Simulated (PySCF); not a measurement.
Method: TPSSh-D3(BJ)/def2-TZVP // PBE-D3(BJ)/def2-SVP (PySCF). Gas-phase values, no solvent. 

Reference species: [Zr(CH3)3(H)] (neutral, multiplicity 1).

```
Item                                     Result
-------------------------------------  --------
LUMO                                   -1.55 eV
charge on the central atom (Mulliken)    1.27 e
HOMO                                   -6.91 eV
```

Changed species: [Zr(CH3)4] (0 of 4 CH3 replaced by H; the reference has 1 of 4 CH3 replaced by H).

Give the shifts of the LUMO, charge on the central atom (Mulliken) and HOMO.

the LUMO increases by 0.32 eV, to -1.23 eV; the charge on the central atom (Mulliken) goes up by 0.21 e, to 1.48 e; the HOMO rises by 0.20 eV, to -6.71 eV.
